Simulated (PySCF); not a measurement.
PySCF job for Al(H)3(OMe2) (C2H9AlO), SMILES COC.[AlH3] (of its parts, which are bonded in the computed structure), neutral, multiplicity 1, B3LYP/def2-TZVP. Geometry: B3LYP-D3(BJ)/def2-SVP. The structure was generated by enumeration; whether it is a known compound was not checked.

```python
import numpy as np
from pyscf import gto, scf, dft, lo
from pyscf.data import radii
from pyscf.prop.polarizability import rks as pol

mol = gto.M(
    atom='''
    Al   -1.55138589   -0.02678260   -0.00000000
    H    -1.88496363    0.70901008    1.37928222
    H    -1.88496363    0.70901009   -1.37928222
    H    -1.61889298   -1.62858125    0.00000000
    C     1.16594682   -0.04882345   -1.20111802
    O     0.44060446    0.22661050   -0.00000000
    C     1.16594682   -0.04882345    1.20111802
    H     1.40498569   -1.12328426   -1.26748419
    H     0.52210745    0.24400983   -2.03918237
    H     2.09322650    0.54514058   -1.21353872
    H     2.09322650    0.54514058    1.21353873
    H     1.40498568   -1.12328427    1.26748419
    H     0.52210745    0.24400984    2.03918237
    ''',
    basis='def2-TZVP',
    charge=0,
    spin=0,
    symmetry=True,
    max_memory=1600,
    verbose=4,
)
mf = dft.RKS(mol, xc='b3lyp').density_fit(auxbasis='def2-universal-jkfit')
mf.grids.level = 3
mf.conv_tol = 1e-10
mf.max_cycle = 100
mf.kernel()
mf.analyze()

# [left out here: the lines that compute and print the populations, bond orders and multipoles]
```

It prints:

```
PySCF version 2.14.0

[INPUT] verbose = 4
[INPUT] num. atoms = 13
[INPUT] num. electrons = 42
[INPUT] charge = 0
[INPUT] spin (= nelec alpha-beta = 2S) = 0
[INPUT] symmetry True subgroup None
[INPUT] Mole.unit = angstrom
[INPUT] Symbol           X                Y                Z      unit          X                Y                Z       unit  Magmom
[INPUT]  1 Al    -1.551385890000  -0.026782600000   0.000000000000 AA   -2.931694445615  -0.050611778904   0.000000000000 Bohr   0.0
[INPUT]  2 H     -1.884963630000   0.709010080000   1.379282220000 AA   -3.562065015466   1.339834870756   2.606465644282 Bohr   0.0
[INPUT]  3 H     -1.884963630000   0.709010090000  -1.379282220000 AA   -3.562065015466   1.339834889653  -2.606465644282 Bohr   0.0
[INPUT]  4 H     -1.618892980000  -1.628581250000   0.000000000000 AA   -3.059264357181  -3.077572534102   0.000000000000 Bohr   0.0
[INPUT]  5 C      1.165946820000  -0.048823450000  -1.201118020000 AA    2.203320165608  -0.092262948956  -2.269784101080 Bohr   0.0
[INPUT]  6 O      0.440604460000   0.226610500000   0.000000000000 AA    0.832621758662   0.428231781951   0.000000000000 Bohr   0.0
[INPUT]  7 C      1.165946820000  -0.048823450000   1.201118020000 AA    2.203320165608  -0.092262948956   2.269784101080 Bohr   0.0
[INPUT]  8 H      1.404985690000  -1.123284260000  -1.267484190000 AA    2.655038163033  -2.122699611435  -2.395197986316 Bohr   0.0
[INPUT]  9 H      0.522107450000   0.244009830000  -2.039182370000 AA    0.986640088095   0.461111750402  -3.853496197341 Bohr   0.0
[INPUT] 10 H      2.093226500000   0.545140580000  -1.213538720000 AA    3.955624801682   1.030166395587  -2.293255822355 Bohr   0.0
[INPUT] 11 H      2.093226500000   0.545140580000   1.213538730000 AA    3.955624801682   1.030166395587   2.293255841253 Bohr   0.0
[INPUT] 12 H      1.404985680000  -1.123284270000   1.267484190000 AA    2.655038144136  -2.122699630332   2.395197986316 Bohr   0.0
[...]
MO #140 (A" #59), energy= 3.07973718976035 occ= 0
MO #141 (A' #82), energy= 3.08708339912397 occ= 0
MO #142 (A" #60), energy= 3.10017779056969 occ= 0
MO #143 (A' #83), energy= 3.14710084425022 occ= 0
MO #144 (A' #84), energy= 3.18736843851148 occ= 0
MO #145 (A" #61), energy= 3.19240182137815 occ= 0
MO #146 (A' #85), energy= 3.24619721076213 occ= 0
MO #147 (A" #62), energy= 3.28556412988625 occ= 0
MO #148 (A' #86), energy= 3.28988188759478 occ= 0
MO #149 (A" #63), energy= 3.3443178553297 occ= 0
MO #150 (A' #87), energy= 3.40252362491982 occ= 0
MO #151 (A" #64), energy= 3.47536766843764 occ= 0
MO #152 (A" #65), energy= 3.5075525124431 occ= 0
MO #153 (A" #66), energy= 3.51789662578597 occ= 0
MO #154 (A' #88), energy= 3.53291885563746 occ= 0
MO #155 (A' #89), energy= 3.58983703149259 occ= 0
MO #156 (A' #90), energy= 3.62333495745969 occ= 0
MO #157 (A" #67), energy= 3.66279381288792 occ= 0
MO #158 (A' #91), energy= 4.14027171427247 occ= 0
MO #159 (A" #68), energy= 4.14611625085154 occ= 0
MO #160 (A" #69), energy= 4.16423824827488 occ= 0
MO #161 (A' #92), energy= 4.21362801758327 occ= 0
MO #162 (A' #93), energy= 4.281522456201 occ= 0
MO #163 (A" #70), energy= 4.35854094197263 occ= 0
MO #164 (A' #94), energy= 4.43787037445396 occ= 0
MO #165 (A" #71), energy= 4.65648853939727 occ= 0
MO #166 (A' #95), energy= 5.30958992944273 occ= 0
MO #167 (A' #96), energy= 5.35120352895213 occ= 0
MO #168 (A" #72), energy= 5.65541849596636 occ= 0
MO #169 (A' #97), energy= 5.72637983942234 occ= 0
MO #170 (A" #73), energy= 5.79681602690544 occ= 0
MO #171 (A" #74), energy= 6.04973963160848 occ= 0
MO #172 (A' #98), energy= 6.08857340386394 occ= 0
MO #173 (A' #99), energy= 6.62903592382786 occ= 0
MO #174 (A' #100), energy= 6.69964379663995 occ= 0
MO #175 (A" #75), energy= 6.7487122418635 occ= 0
MO #176 (A' #101), energy= 7.102342536912 occ= 0
MO #177 (A" #76), energy= 7.11077193741169 occ= 0
MO #178 (A' #102), energy= 7.86385089326205 occ= 0
MO #179 (A' #103), energy= 9.29824981141873 occ= 0
MO #180 (A" #77), energy= 9.3279579089363 occ= 0
MO #181 (A' #104), energy= 9.45720387373303 occ= 0
MO #182 (A' #105), energy= 22.2051420592142 occ= 0
MO #183 (A" #78), energy= 22.2769528987372 occ= 0
MO #184 (A' #106), energy= 43.8495959856776 occ= 0
 ** Mulliken pop on meta-lowdin orthogonal AOs  **
 ** Mulliken pop  **
pop of  0 Al 1s           1.99998
pop of  0 Al 2s           1.99959
pop of  0 Al 3s           0.96217
pop of  0 Al 4s           0.00296
pop of  0 Al 5s           0.00015
pop of  0 Al 2px          1.99975
pop of  0 Al 2py          1.99981
pop of  0 Al 2pz          1.99981
pop of  0 Al 3px          0.20944
pop of  0 Al 3py          0.71771
pop of  0 Al 3pz          0.73900
pop of  0 Al 4px          0.00318
pop of  0 Al 4py          0.00584
pop of  0 Al 4pz          0.00530
pop of  0 Al 5px          0.00022
pop of  0 Al 5py          0.00022
pop of  0 Al 5pz          0.00020
pop of  0 Al 6px          0.00021
pop of  0 Al 6py          0.00032
pop of  0 Al 6pz          0.00032
pop of  0 Al 3dxy         0.00239
pop of  0 Al 3dyz         0.00756
pop of  0 Al 3dz^2        0.00875
pop of  0 Al 3dxz         0.00039
pop of  0 Al 3dx2-y2      0.00725
pop of  0 Al 4dxy         0.00053
pop of  0 Al 4dyz         0.00034
pop of  0 Al 4dz^2        0.00048
pop of  0 Al 4dxz         0.00121
pop of  0 Al 4dx2-y2      0.00098
pop of  0 Al 4f-3         0.00032
pop of  0 Al 4f-2         0.00005
pop of  0 Al 4f-1         0.00053
pop of  0 Al 4f+0         0.00007
pop of  0 Al 4f+1         0.00024
pop of  0 Al 4f+2         0.00012
pop of  0 Al 4f+3         0.00039
pop of  1 H 1s            1.18059
pop of  1 H 2s            0.00037
pop of  1 H 3s            0.00092
pop of  1 H 2px           0.00022
pop of  1 H 2py           0.00062
pop of  1 H 2pz           0.00192
pop of  2 H 1s            1.18059
pop of  2 H 2s            0.00037
pop of  2 H 3s            0.00092
pop of  2 H 2px           0.00022
pop of  2 H 2py           0.00062
pop of  2 H 2pz           0.00192
pop of  3 H 1s            1.18460
pop of  3 H 2s            0.00054
pop of  3 H 3s            0.00105
pop of  3 H 2px           0.00005
pop of  3 H 2py           0.00261
pop of  3 H 2pz           0.00006
pop of  4 C 1s            1.99989
pop of  4 C 2s            1.02686
pop of  4 C 3s            0.00268
pop of  4 C 4s            0.00093
pop of  4 C 5s            0.00007
pop of  4 C 2px           1.05478
pop of  4 C 2py           1.13331
pop of  4 C 2pz           0.86885
pop of  4 C 3px           0.00299
pop of  4 C 3py           0.00397
pop of  4 C 3pz           0.00486
pop of  4 C 4px           0.00041
pop of  4 C 4py           0.00022
pop of  4 C 4pz           0.00041
pop of  4 C 3dxy          0.00168
pop of  4 C 3dyz          0.00171
pop of  4 C 3dz^2         0.00195
pop of  4 C 3dxz          0.00219
pop of  4 C 3dx2-y2       0.00161
pop of  4 C 4dxy          0.00014
pop of  4 C 4dyz          0.00006
pop of  4 C 4dz^2         0.00021
pop of  4 C 4dxz          0.00024
pop of  4 C 4dx2-y2       0.00012
pop of  4 C 4f-3          0.00080
pop of  4 C 4f-2          0.00006
pop of  4 C 4f-1          0.00019
pop of  4 C 4f+0          0.00008
pop of  4 C 4f+1          0.00094
pop of  4 C 4f+2          0.00005
pop of  4 C 4f+3          0.00018
pop of  5 O 1s            1.99994
pop of  5 O 2s            1.55650
pop of  5 O 3s            0.00275
pop of  5 O 4s            0.00042
pop of  5 O 5s            0.00007
pop of  5 O 2px           1.57713
pop of  5 O 2py           1.87949
pop of  5 O 2pz           1.27502
pop of  5 O 3px           0.00142
pop of  5 O 3py           0.00428
pop of  5 O 3pz           0.00248
pop of  5 O 4px           0.00073
pop of  5 O 4py           0.00032
pop of  5 O 4pz           0.00012
pop of  5 O 3dxy          0.00102
pop of  5 O 3dyz          0.00069
pop of  5 O 3dz^2         0.00078
pop of  5 O 3dxz          0.00185
pop of  5 O 3dx2-y2       0.00085
pop of  5 O 4dxy          0.00007
pop of  5 O 4dyz          0.00007
pop of  5 O 4dz^2         0.00008
pop of  5 O 4dxz          0.00002
pop of  5 O 4dx2-y2       0.00010
pop of  5 O 4f-3          0.00009
pop of  5 O 4f-2          0.00002
pop of  5 O 4f-1          0.00015
pop of  5 O 4f+0          0.00012
pop of  5 O 4f+1          0.00026
pop of  5 O 4f+2          0.00007
pop of  5 O 4f+3          0.00011
pop of  6 C 1s            1.99989
pop of  6 C 2s            1.02686
pop of  6 C 3s            0.00268
pop of  6 C 4s            0.00093
pop of  6 C 5s            0.00007
pop of  6 C 2px           1.05478
pop of  6 C 2py           1.13331
pop of  6 C 2pz           0.86885
pop of  6 C 3px           0.00299
pop of  6 C 3py           0.00397
pop of  6 C 3pz           0.00486
pop of  6 C 4px           0.00041
pop of  6 C 4py           0.00022
pop of  6 C 4pz           0.00041
pop of  6 C 3dxy          0.00168
pop of  6 C 3dyz          0.00171
pop of  6 C 3dz^2         0.00195
pop of  6 C 3dxz          0.00219
pop of  6 C 3dx2-y2       0.00161
pop of  6 C 4dxy          0.00014
pop of  6 C 4dyz          0.00006
pop of  6 C 4dz^2         0.00021
pop of  6 C 4dxz          0.00024
pop of  6 C 4dx2-y2       0.00012
pop of  6 C 4f-3          0.00080
pop of  6 C 4f-2          0.00006
pop of  6 C 4f-1          0.00019
pop of  6 C 4f+0          0.00008
pop of  6 C 4f+1          0.00094
pop of  6 C 4f+2          0.00005
pop of  6 C 4f+3          0.00018
pop of  7 H 1s            0.87435
pop of  7 H 2s            0.00453
pop of  7 H 3s            0.00295
pop of  7 H 2px           0.00009
pop of  7 H 2py           0.00089
pop of  7 H 2pz           0.00012
pop of  8 H 1s            0.84201
pop of  8 H 2s            0.00476
pop of  8 H 3s            0.00317
pop of  8 H 2px           0.00033
pop of  8 H 2py           0.00009
pop of  8 H 2pz           0.00060
pop of  9 H 1s            0.87369
pop of  9 H 2s            0.00469
pop of  9 H 3s            0.00283
pop of  9 H 2px           0.00061
pop of  9 H 2py           0.00029
pop of  9 H 2pz           0.00011
pop of  10 H 1s           0.87369
pop of  10 H 2s           0.00469
pop of  10 H 3s           0.00283
pop of  10 H 2px          0.00061
pop of  10 H 2py          0.00029
pop of  10 H 2pz          0.00011
pop of  11 H 1s           0.87435
pop of  11 H 2s           0.00453
pop of  11 H 3s           0.00295
pop of  11 H 2px          0.00009
pop of  11 H 2py          0.00089
pop of  11 H 2pz          0.00012
pop of  12 H 1s           0.84201
pop of  12 H 2s           0.00476
pop of  12 H 3s           0.00317
pop of  12 H 2px          0.00033
pop of  12 H 2py          0.00009
pop of  12 H 2pz          0.00060
 [note: PySCF takes these on meta-Lowdin orbitals]
 ** Mulliken atomic charges  **
charge of    0Al =      0.32221
charge of    1H =     -0.18462
charge of    2H =     -0.18462
charge of    3H =     -0.18891
charge of    4C =     -0.11243
charge of    5O =     -0.30702
charge of    6C =     -0.11243
charge of    7H =      0.11708
charge of    8H =      0.14904
charge of    9H =      0.11779
charge of   10H =      0.11779
charge of   11H =      0.11708
charge of   12H =      0.14904
Dipole moment(X, Y, Z, Debye):  5.13300, -0.06326,  0.00000
Mulliken charges [ 0.2616 -0.1816 -0.1816 -0.1826 -0.1812 -0.194  -0.1812  0.1334  0.1615
  0.1254  0.1254  0.1334  0.1615] spin [0. 0. 0. 0. 0. 0. 0. 0. 0. 0. 0. 0. 0.]
lowdin charges [-0.017  -0.1327 -0.1327 -0.1363 -0.2908  0.2702 -0.2908  0.1176  0.1332
  0.1143  0.1143  0.1176  0.1332] spin [0. 0. 0. 0. 0. 0. 0. 0. 0. 0. 0. 0. 0.]
meta_lowdin charges [ 0.3222 -0.1846 -0.1846 -0.1889 -0.1124 -0.307  -0.1124  0.1171  0.149
  0.1178  0.1178  0.1171  0.149 ] spin [0. 0. 0. 0. 0. 0. 0. 0. 0. 0. 0. 0. 0.]
IAO charges [ 0.5054 -0.2425 -0.2425 -0.2462 -0.1964 -0.3243 -0.1964  0.1453  0.1784
  0.1478  0.1478  0.1453  0.1784] spin [0. 0. 0. 0. 0. 0. 0. 0. 0. 0. 0. 0. 0.]
bond order Al1-H2: Mayer 0.925, Wiberg (Lowdin) 0.940
bond order Al1-H3: Mayer 0.925, Wiberg (Lowdin) 0.940
bond order Al1-H4: Mayer 0.937, Wiberg (Lowdin) 0.949
bond order Al1-C5: Mayer 0.006, Wiberg (Lowdin) 0.125
bond order Al1-O6: Mayer 0.460, Wiberg (Lowdin) 0.728
bond order C5-O6: Mayer 0.883, Wiberg (Lowdin) 1.360
bond order Al1-C7: Mayer 0.006, Wiberg (Lowdin) 0.125
bond order C5-C7: Mayer 0.003, Wiberg (Lowdin) 0.176
bond order O6-C7: Mayer 0.883, Wiberg (Lowdin) 1.360
bond order C5-H8: Mayer 0.966, Wiberg (Lowdin) 0.929
bond order C5-H9: Mayer 0.959, Wiberg (Lowdin) 0.911
bond order C5-H10: Mayer 0.964, Wiberg (Lowdin) 0.930
bond order C7-H11: Mayer 0.964, Wiberg (Lowdin) 0.930
bond order C7-H12: Mayer 0.966, Wiberg (Lowdin) 0.929
bond order C7-H13: Mayer 0.959, Wiberg (Lowdin) 0.911
dipole / D [ 5.133  -0.0633  0.    ] traceless quadrupole (Buckingham) / D A [[ 0.7362  0.0418  0.    ]
 [ 0.0418 -3.6883 -0.    ]
 [ 0.     -0.      2.9521]]
ESP charges [ 0.6435 -0.2969 -0.2969 -0.2984 -0.4518  0.0189 -0.4518  0.1833  0.1946
  0.1887  0.1887  0.1833  0.1946]
Isotropic polarizability 60.9317759753
Polarizability anisotropy 6.78856481596
 [note: both in bohr^3; PySCF takes this anisotropy from the diagonal elements only, leaving out xy = -0.82, so the full anisotropy is slightly larger]
```

The run converged.

Cost: very roughly 70 core-seconds.
